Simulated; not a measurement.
Isoelectronic series with 18 electrons, each ion in its NIST ground configuration. Method: Dirac Kohn-Sham, PBE, spin-unpolarised, spherical densities, finite nucleus; Fermi nuclear charge, rms radius of each element as measured or else 0.836 A^(1/3) + 0.57 fm; computed with a radial shooting solver on a logarithmic mesh with Libxc functionals. Total energies (hartree) and mean radii <r> (bohr):

[
 {"ion": "Ar", "configuration": "[Ar]", "E (hartree)": "-529.23139", "3p3/2": "1.668", "3p1/2": "1.657", "3s1/2": "1.406", "2p3/2": "0.3775"},
 {"ion": "Fe8+", "configuration": "[Ar]", "E (hartree)": "-1251.93646", "3p3/2": "0.7614", "3p1/2": "0.7553", "3s1/2": "0.7472", "2p3/2": "0.2361"},
 {"ion": "Se16+", "configuration": "[Ar]", "E (hartree)": "-2300.94380", "3p3/2": "0.5058", "3p1/2": "0.4994", "3s1/2": "0.5100", "2p3/2": "0.1712"},
 {"ion": "Mo24+", "configuration": "[Ar]", "E (hartree)": "-3686.11896", "3p3/2": "0.3795", "3p1/2": "0.3722", "3s1/2": "0.3859", "2p3/2": "0.1340"},
 {"ion": "Sn32+", "configuration": "[Ar]", "E (hartree)": "-5421.72589", "3p3/2": "0.3035", "3p1/2": "0.2952", "3s1/2": "0.3088", "2p3/2": "0.1100"},
 {"ion": "Ce40+", "configuration": "[Ar]", "E (hartree)": "-7526.9919", "3p3/2": "0.2524", "3p1/2": "0.2431", "3s1/2": "0.2560", "2p3/2": "0.09304"},
 {"ion": "Dy48+", "configuration": "[Ar]", "E (hartree)": "-10027.3640", "3p3/2": "0.2157", "3p1/2": "0.2052", "3s1/2": "0.2171", "2p3/2": "0.08050"},
 {"ion": "W56+", "configuration": "[Ar]", "E (hartree)": "-12956.7224", "3p3/2": "0.1880", "3p1/2": "0.1761", "3s1/2": "0.1872", "2p3/2": "0.07081"},
 {"ion": "Pb64+", "configuration": "[Ar]", "E (hartree)": "-16360.3198", "3p3/2": "0.1662", "3p1/2": "0.1530", "3s1/2": "0.1633", "2p3/2": "0.06308"},
 {"ion": "Th72+", "configuration": "[Ar]", "E (hartree)": "-20299.3821", "3p3/2": "0.1487", "3p1/2": "0.1338", "3s1/2": "0.1434", "2p3/2": "0.05677"},
 {"ion": "Cf80+", "configuration": "[Ar]", "E (hartree)": "-24861.4890", "3p3/2": "0.1342", "3p1/2": "0.1176", "3s1/2": "0.1266", "2p3/2": "0.05151"},
 {"ion": "Sg88+", "configuration": "[Ar]", "E (hartree)": "-30170.9570", "3p3/2": "0.1220", "3p1/2": "0.1034", "3s1/2": "0.1119", "2p3/2": "0.04704"}
]

Cost: 12 timed runs behind this took 0.04 to 0.05 s of wall time each (median 0.04 s), on one thread (processor not recorded).
